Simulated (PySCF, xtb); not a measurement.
C2H8ClNSi, SMILES C[C@H](N)[SiH2]Cl. Other conformers were not sampled.

Harmonic wavenumbers (cm⁻¹) from GFN2-xTB (xtb 6.7.1) at its own minimum, in rising order: 52, 117, 203, 224, 263, 304, 398, 494, 513, 580, 672, 709, 761, 917, 970, 1020, 1033, 1137, 1202, 1298, 1311, 1410, 1493, 1507, 1568, 2250, 2307, 2764, 3002, 3040, 3048, 3373, 3412.

Task: What does B3LYP-D3(BJ)/def2-SVP run with PySCF give at its own minimum? (An estimate is asked for; the answer gives what the named calculation found.)

Result: 80, 131, 234, 262, 277, 329, 424, 533, 579, 659, 721, 841, 864, 921, 954, 1007, 1046, 1132, 1213, 1328, 1345, 1394, 1461, 1479, 1633, 2232, 2251, 2909, 3016, 3089, 3116, 3474, 3557. Paired by order, the mean absolute difference is 46 cm⁻¹ and the zero-point energies are 62.0 and 63.6 kcal/mol.
